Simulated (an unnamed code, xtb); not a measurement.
## Isomers of C5H10F2O in order of energy

7 gas-phase structures of C5H10F2O, from a drawn sample of its isomers (lower ones may exist). Each was relaxed with GFN2-xTB; where two conformers were screened, the lower at r2SCAN-D4/def2-SVP is listed:

A. `CO[C@H](C)CC(F)F`, a singlet
B. `CCO[C@H](F)CCF`, a singlet
C. `COCCC(C)(F)F`, a singlet
D. `CC(C)(C)OC(F)F`, a singlet
E. `COC(C)(C)C(F)F`, a singlet
F. `CC(C)(F)[C@H](O)CF`, a singlet
G. `CCOC(F)(F)CC`, a singlet

Task: Estimate their order in r2SCAN-D4/def2-SVP energy at these geometries, lowest first.

Result: Calculated order at r2SCAN-D4/def2-SVP: G (0.0), D (24.6), F (60.6), C (63.0), B (78.6), E (78.6), A (81.0) kJ/mol. Less than 1 kcal/mol parts F and C; B and E; E and A, so the order within those pairs means little.

Energies above the lowest of each column, in kJ/mol; the last columns are at PBE0-D3(BJ)/def2-SVP geometries and were run for some of them only (a dash: not run or not comparable):

| structure | GFN2-xTB | HF/STO-3G | r2SCAN-D4/def2-SVP | PBE0-D3(BJ)/def2-SVP | CCSD(T)/def2-SVP + ΔMP2/def2-TZVPP |
| --- | --- | --- | --- | --- | --- |
| G | 0.0 | 0.0 | 0.0 | 0.0 | 0.0 |
| D | 18.2 | 32.1 | 24.6 | 23.7 | 12.4 |
| F | 51.8 | 95.3 | 60.6 | 55.9 | – |
| C | 53.4 | 45.4 | 63.0 | 59.8 | – |
| B | 49.0 | 63.7 | 78.6 | 73.2 | – |
| E | 61.1 | 66.0 | 78.6 | – | – |
| A | 61.5 | 58.8 | 81.0 | – | – |

Every level run on G puts it lowest or level with the lowest. Some further structures that were screened fall inside this span and aren't listed. Flexible structures stand in one conformer each, not always the lowest. Frequencies (GFN2-xTB) were run for D, G alone. ΔMP2 is the change of the MP2 energy from the smaller to the larger basis.

Over these structures GFN2-xTB departs from r2SCAN-D4/def2-SVP by 7.8 kJ/mol on average once a common shift is removed. The r2SCAN-D4/def2-SVP energy: about 2.4 s on a shared host (unnamed code).

Hardware used for the timed runs behind this: 4 threads of Arm Neoverse V1. The machines were shared, and the unnamed code was a development build.
